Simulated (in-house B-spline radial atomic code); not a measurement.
**Ionising Fm XLVII (Fm46+) with different functionals**

Computed with a B-spline radial code for spherical atoms: scalar-relativistic (spin-free X2C) Hamiltonian, Fermi nucleus of rms radius 5.88517 fm, spin-polarised at highest spin, spherical fractional occupations for the functionals. The ionisation energy is the difference of two self-consistent energies, [Kr] 4d10 4f8 → [Kr] 4d10 4f7, without Breit or QED terms; ε is the level of the shell that loses the electron (its least bound occupied spin orbital). There is no spin-orbit coupling in this Hamiltonian.

Hybrids are left out here: with spherical fractional occupations of an open shell their exact exchange keeps a self-interaction that integer-occupation calculations don't have.

```
  method      rung  ΔSCF (eV)  -ε(4f) (eV)
LDA VWN5       LDA          ?            ?
    BP86       GGA     2375.9       2336.3
    BLYP       GGA     2375.1       2335.5
 revTPSS  meta-GGA     2374.1       2334.8
    TPSS  meta-GGA          ?            ?
```

Task: What does LDA VWN5 give?

Result: ΔSCF 2376.2 eV, and -ε(4f) = 2336.6 eV.

Task: What does TPSS give?

Result: ΔSCF 2374.2 eV, and -ε(4f) = 2334.7 eV.

Task: How do they compare with the NIST value?

Result: NIST lists 2300 eV ± 120 (tabulated theory, ground level to ground level). Errors run from +74.1 to +76.2 eV; all lie within about twice that uncertainty, so the table can't rank the methods.

Cost: 5 timed runs behind this took 0.37 to 0.77 s of wall time each (median 0.66 s), on one thread (processor not recorded).
